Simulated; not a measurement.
A geometry relaxed with PBE0-D3(BJ)/def2-TZVPD, charge -1, multiplicity 1:

```xyz
4

O     -0.7990    -0.4052     0.0317
Al     0.5809     0.7304    -0.0633
H     -1.6198     0.0867    -0.0195
H      1.8379    -0.4119     0.0512
```

Q: Write the SMILES and the bond lengths and angles.

A: `[OH][AlH-]`
Bond lengths (Å): O1–Al2 1.790, O1–H3 0.958, Al2–H4 1.702. Angles (°): Al2–O1–H3 109.4, O1–Al2–H4 98.0.
